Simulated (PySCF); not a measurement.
Electrostatic solvation of a mixed set.

Level: PBE0/pcSseg-1 in PySCF, non-relativistic, each on one gas-phase PBE0-D3(BJ)/def2-SVP geometry that isn't relaxed in the solvent. The solvent is an IEF-PCM continuum (cavity from Bondi-type radii × 1.2). Only the electrostatic response of the medium enters. Spin–orbit coupling is left out although an atom past zinc is present.

Problem. Order them by E(solvent) − E(gas) in chloroform (ε = 4.711), most negative first (kcal/mol).
A. `[CH2:1]=[C:2]([O:3][C@H:4]([CH3:5])[F:6])[C:7]([CH3:8])=[O:9]` with C1–C2–O3–C4 -15°, C2–O3–C4–C5 -169°, C1–C2–C7–C8 -179°
B. `[CH2:1]=[N:2][GeH2:3][NH2:4]` with C1–N2–Ge3–N4 -123°, N2–Ge3–N4–H 64° and -63°
C. `[CH3:1][CH2:2][O:3][C:4]1=[C:5]([F:6])[CH2:7][O:8][CH2:9]1` with C1–C2–O3–C4 178°, C2–O3–C4–C5 0°
D. `[F:1][C@@:2]1([CH:3]2[CH2:4][CH2:5]2)[CH2:6][O:7][CH2:8][O:9]1` with F1–C2–C3–C4 37°, C2–C3–C4–C5 -110°, F1–C2–C6–O7 109°, C2–C6–O7–C8 -16°, C6–O7–C8–O9 33°
E. `[CH3:1][C@@H:2]1[O:3][CH2:4][CH2:5][C:6](=[O:7])[C@H:8]1[F:9]` with C1–C2–O3–C4 174°, C2–O3–C4–C5 63°, O3–C4–C5–C6 -54°, C4–C5–C6–O7 -128°
F. `[CH3:1][C@@H:2]1[O:3][CH2:4][CH2:5][C:6](=[O:7])[C@@H:8]1[F:9]` with C1–C2–O3–C4 177°, C2–O3–C4–C5 62°, O3–C4–C5–C6 -56°, C4–C5–C6–O7 -119°

Solution. E (-5.9), F (-5.1), A (-4.7), B (-4.3), D (-3.9), C (-3.1).

```
                  SMILES  charge  ΔE (kcal/mol)  polarisation term (kcal/mol)  HOMO shift (eV)  dipole gas (D)  dipole solvent (D)  atoms
 C[C@@H]1OCCC(=O)[C@H]1F       0           -5.9                          -6.6            -0.04            3.15                3.75     18
C[C@@H]1OCCC(=O)[C@@H]1F       0           -5.1                          -5.6            -0.02            1.86                2.18     18
   C=C(O[C@H](C)F)C(C)=O       0           -4.7                          -5.2            -0.01            3.50                4.16     18
        C=[N][GeH2][NH2]       0           -4.3                          -4.7            -0.03            1.26                1.60     10
     F[C@@]1(C2CC2)COCO1       0           -3.9                          -4.1            +0.02            1.12                1.36     18
          CCOC1=C(F)COC1       0           -3.1                          -3.3            +0.02            1.86                2.08     18
```

Over the 6 neutral species the correlation coefficient of ΔE with the squared gas-phase dipole is -0.57. The polarisation term is half the interaction of the solute with the induced surface charges.

Cost: 12 timed runs behind this (PBE0/pcSseg-1 NMR shielding; inputs of 10 to 18 atoms) needed 20 s to 2 min of wall time each (median 57 s), on one thread of various Arm Neoverse and Intel Xeon processors. The hosts were shared with other jobs.
